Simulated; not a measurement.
The numbers below are computed, except where a source is named.
Task: The mean radii <r> (bohr) of the occupied orbitals of an atom or ion are listed with their occupations. Level of theory: scalar-relativistic Kohn-Sham, PBE, spin-polarised, spherical densities, finite nucleus; Fermi nuclear charge, rms radius of each element as measured or else 0.836 A^(1/3) + 0.57 fm (a radial shooting solver on a logarithmic mesh with Libxc functionals).

| orbital | occ. | <r> |
|---|---|---|
| 1s up | 1 | 0.01142 |
| 1s down | 1 | 0.01142 |
| 2s up | 1 | 0.04772 |
| 2s down | 1 | 0.04768 |
| 2p up | 3 | 0.04606 |
| 2p down | 3 | 0.04601 |
| 3s up | 1 | 0.1199 |
| 3s down | 1 | 0.1200 |
| 3p up | 3 | 0.1249 |
| 3p down | 3 | 0.1251 |
| 3d up | 5 | 0.1129 |

Name the element and its charge. Open shells, if any, are filled with parallel spins first.

Result: Z = 103, lawrencium, charge +80: Lr80+ in [Ar] 3d5. The 1s radius gives Z: for a bare nucleus <r> = (2 gamma + 1)/(2Z) with gamma = sqrt(1 - (Z/c)^2), 0.01126 bohr for Z = 103, and screening makes it slightly larger (0.01142 here). The occupations add up to 23, and the charge is Z minus that.

Timing: the run behind this took 0.14 s on one thread (processor not recorded).
